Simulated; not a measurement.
Reaction (ligand exchange at a B–Se bond): `C[Se]B[SiH3]` + `BO` → `BOB[SiH3]` + `C[SeH]`

Computed with an electronic-structure code on PBE0-D4/def2-TZVP structures; ΔE is electronic, products minus reactants. CBS: MP2 limit from def2 TZ/QZ plus the TZ coupled-cluster correction, frozen cores. This one scheme is used for every species. DFT in def2-TZVPP. For Se outer-core shells are correlated without core-valence functions, which leaves a few kJ/mol of doubt a bond. Scalar relativity is left out up to krypton. Each species was taken in one conformer, which may not be the lowest.

```csv
level,ΔE (kJ/mol)
revPBE-D4,24.7
PBE0-D4,16.7
r2SCANh-D4,14.4
CCSD(T)/def2-TZVPP,11.0
```

What does CCSD(T)/CBS give? (Best estimate.)

Computed: +12.1 kJ/mol. The listed levels differ from it by 12.6, 4.6, 2.3, -1.1 kJ/mol.

What do rigid-rotor, harmonic-oscillator terms from PBE0-D4/def2-TZVP frequencies (298.15 K, 1 bar) make of the CCSD(T)/CBS value? (Best estimate.)

The calculation gave: ΔZPE = -8.5 kJ/mol, ΔH = +3.9 kJ/mol, ΔS = 11 J/(mol·K), ΔG = +0.6 kJ/mol.

Largest T1 diagnostic among the species: 0.014.

From PBE to PBE0 (25 % exact exchange), in def2-TZVPP and without D4, ΔE moves by −7.9 kJ/mol. At CCSD(T), def2-SVP lies −9.2 kJ/mol from the extrapolated value and def2-TZVPP −1.1 kJ/mol. The D4 term adds +5.3 kJ/mol with B3LYP and +2.8 kJ/mol with PBE0; it sums over pairs of atoms, weighted by their polarisabilities, and B3LYP, whose exchange is more repulsive, gets the larger term.

B3LYP here is the variant with VWN-RPA as its local correlation; programs differ in this.

CCSD(T)/CBS has its own doubt, a few kJ/mol and more with outer-core shells, so smaller differences from it don't rank the levels.

Wall times of runs on species here (5 to 11 atoms): revPBE-D4/def2-TZVPP single point (4 runs), 0.55 to 2.3 s each; PBE-D4/def2-TZVPP single point (4 runs), 0.75 to 2.9 s each; PBE0-D4/def2-TZVP relaxation (4 runs), 3.9 s to 2.1 min each; PBE0-D4/def2-TZVP vibrational analysis (4 runs), 13 s to 3.3 min each. They ran on 2 to 4 threads of AMD EPYC 7R43 or Arm Neoverse V1 (where recorded). Some hosts were shared, so the times are rough. The program was a development build.
